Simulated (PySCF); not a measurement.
Series: adamantane-like sesquioxide and sesquichalcogenide cages. Gas-phase values, no solvent. Each species was relaxed from one start; no search for lower structures was made at this level. Multiplicities of some members were assumed. In the def2 sets, heavy atoms carry core potentials.

Level of theory: ωB97X-D3(BJ)/def2-SVP // B3LYP-D3(BJ)/def2-SVP run with PySCF. All candidates: neutral, multiplicity 1. 

```
Quantity         Result
-------------  --------
LUMO            0.46 eV
dipole moment    0.00 D
HOMO–LUMO gap  10.18 eV
```

**Question.** Which member has these values?
A) Bi4O6
B) Sb4S6
C) As4Se6
D) Sb4O6

**Answer.** D, Sb4O6. The others give Bi4O6: 0.65 eV, 0.00 D, 9.98 eV; Sb4S6: -1.05 eV, 0.00 D, 8.32 eV; As4Se6: -0.94 eV, 0.00 D, 8.37 eV
